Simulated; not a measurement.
Two isomers of CH5ClO2Si: A = `OC(Cl)O[SiH3]`, B = `OC(O)[SiH2]Cl`.

Isolated molecules relaxed with PBE0-D4/def2-TZVP; ΔE leaves out vibrations. CBS: MP2 limit from def2 TZ/QZ plus the TZ coupled-cluster correction, frozen cores. Functionals use def2-TZVPP. B3LYP here is the variant with VWN-RPA as its local correlation; programs differ in this. Each species was taken in one conformer, which may not be the lowest.

Question: Which isomer does CCSD(T)/CBS put lower? Give the gap. (An estimate is asked.)

Answer: Computed: B, by 7.1 kcal/mol.

Question: Give E(B) − E(A) in kcal/mol with PBE-D4, r2SCAN-D4, CCSD(T)/def2-TZVPP, B2PLYP, B3LYP-D4, HF/def2-TZVPP, CCSD(T)/def2-SVP. (Estimate.)

Answer: The calculation gave: PBE-D4 -7.9, r2SCAN-D4 -6.3, CCSD(T)/def2-TZVPP -6.1, B2PLYP -5.9, B3LYP-D4 -6.0, HF/def2-TZVPP -4.1, CCSD(T)/def2-SVP -5.2. None reverses the order clearly.

Question: Does the order hold for the free energy at 298.15 K (harmonic terms from PBE0-D4)? (Best estimate.)

Answer: Computed: Yes: G(B) − G(A) = -5.4 kcal/mol, for one conformer each. Modes under 60 cm⁻¹, often nearly free rotors, make the harmonic entropy too high.

Largest T1 diagnostic: 0.012.

At CCSD(T), def2-SVP lies +1.9 kcal/mol from the extrapolated value and def2-TZVPP +1.0 kcal/mol. In def2-TZVPP, CCSD(T) changes the Hartree–Fock value by −2.0 kcal/mol (the triples alone add +0.2 kcal/mol) and MP2 changes it by −2.2 kcal/mol.

Wall times of runs on species here (10 atoms): PBE-D4/def2-TZVPP single point (2 runs), 2.2 to 2.5 s each; CCSD(T)/def2-SVP single point (2 runs), 4.2 s each; PBE0-D4/def2-TZVP relaxation (2 runs), 33 to 63 s each; CCSD(T)/def2-TZVPP single point (2 runs), 2.3 to 2.5 min each. They ran on 4 threads of Arm Neoverse V1 or Arm Neoverse V2. The hosts were shared, and the program was a development build.
